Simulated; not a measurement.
Reactions of `C[SiH](C)[GeH3]`.

Computed with an electronic-structure code on PBE0-D4/def2-TZVP structures; ΔE is electronic, products minus reactants. CCSD(T)/CBS is the MP2 limit (def2-TZVPP, def2-QZVPP) plus CCSD(T) − MP2 in def2-TZVPP, frozen cores. This one scheme is used for every species. Functionals use def2-TZVPP. Triplets are unrestricted, without spin–orbit coupling. def2 core potentials past Kr. For Ge, Sn outer-core shells are correlated without core-valence functions, which leaves a few kJ/mol of doubt a bond. Scalar relativity is left out up to krypton. One conformer a species, not always the lowest.

| reaction | MP2/CBS(def2) (kJ/mol) | r2SCAN-D4 (kJ/mol) | ωB97X-V (kJ/mol) | PBE0-D4 (kJ/mol) | CCSD(T)/CBS(def2) (kJ/mol) |
| --- | --- | --- | --- | --- | --- |
| `C[SiH](C)[GeH3]` + `SBS` → `CSBS` + `C[SiH2][GeH3]` | 51 | 49 | 48 | 48 | 50 |
| `C[SiH](C)[GeH3]` + `C[CH2][AlH2]` → `C[CH]([AlH2])[GeH3]` + `C[SiH2]C` | 15 | 27 | 24 | 30 | 19 |
| `C[SiH](C)[GeH3]` → `C[SiH2]C` + `[GeH2]` | 201 | 202 | 190 | 199 | 187 |
| `C[SiH](C)[GeH3]` + HCl → `C[SiH](Cl)[GeH3]` + CH₄ | -111 | -110 | -108 | -106 | -106 |
| `C[SiH](C)[GeH3]` + `BO` → `BO[SiH](C)C` + GeH₄ | -82 | -79 | -83 | -68 | -80 |
| `C[SiH](C)[GeH3]` + `[AlH3]` → `C[SiH](C)[AlH2]` + GeH₄ | 29 | 20 | 21 | 18 | 23 |
| `C[SiH](C)[GeH3]` + `CO[SiH2]S` → `CO[SiH2][S][GeH3]` + `C[SiH2]C` | -43 | -35 | -38 | -33 | -37 |
| `C[SiH](C)[GeH3]` + `[Cl][SnH3]` → `[Cl][SnH2][GeH3]` + `C[SiH2]C` | -41 | -31 | -31 | -30 | -36 |
| `C[SiH](C)[GeH3]` → `C[Si]C` + GeH₄ | 263 | 263 | 255 | 261 | 248 |
| `C[SiH](C)[GeH3]` → `C[SiH2][GeH3]` + `[CH2]` (triplet) | 493 | 456 | 486 | 475 | 478 |

Largest T1 diagnostic: 0.014, for `SBS`.

Wall times of runs on species here (2 to 14 atoms): PBE0-D4/def2-TZVPP single point (22 runs), 0.2 to 5.5 s each on 2 to 4 threads, plus one NVIDIA H100 GPU for 2 of the runs; PBE0-D4/def2-TZVP vibrational analysis (18 runs), 1.5 s to 3.9 min each on 2 to 4 threads, plus one NVIDIA H100 GPU for one of the runs. They ran on various AMD EPYC, Arm Neoverse and Intel Xeon processors (where recorded). Some hosts and some GPUs were shared with other jobs. The program was a development build.
